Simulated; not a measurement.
# Relaxing a trial structure of CH3NO4Zr

The starting geometry of this gas-phase triplet was optimised with GFN2-xTB.

```xyz
10

C     1.1096   -1.4982    0.6082
N    -0.0118   -1.8806    0.2448
O     2.2014   -1.5676    1.0796
O    -0.9807   -0.7374   -1.6863
O    -0.8228    1.2201    1.3009
O     1.1423    1.4105   -0.8559
Zr   -0.1611    0.2080   -0.1546
H    -1.1567   -1.6758   -1.8459
H    -0.4939    2.0515    1.6664
H     0.9084    2.3376   -1.0210
```

Problem. Where would you expect an optimisation with PBE0-D4/def2-SVP to take it?

Solution. A bond breaks, giving a structure given below by its coordinates. Distances that change by over a tenth: Zr7–H10 (2.54 → 2.87 Å). Contacts that open: C1–Zr7 (2.26 → 3.38 Å).

The energy falls by 1.82 eV over 43 steps:

```csv
step,E − E(last) (eV)
1,1.821
6,0.582
10,0.445
15,0.243
20,0.009
24,0.006
29,0.002
34,0.000
38,0.000
43,0.000
```

Final geometry (Å):

```xyz
10

C     1.8018   -2.2298    0.8967
N     0.9761   -1.3856    0.3434
O     2.6368   -1.8927    1.7157
O    -1.3981   -0.4707   -1.5671
O    -1.0569    1.0316    1.1923
O     0.9967    1.5412   -1.1159
Zr   -0.1555    0.2506   -0.3020
H    -2.0713   -0.6789   -2.2132
H    -1.5194    1.4726    1.9030
H     1.5246    2.2298   -1.5167
```

The end wasn't checked by frequencies. Open shells are spin-unrestricted. The triplet needn't be the ground state. Atoms past krypton carry core potentials, without spin–orbit terms. Run with an electronic-structure code, 3.6 min on 2 threads of Intel(R) Xeon(R) 6975P-C (Granite Rapids) (shared host).
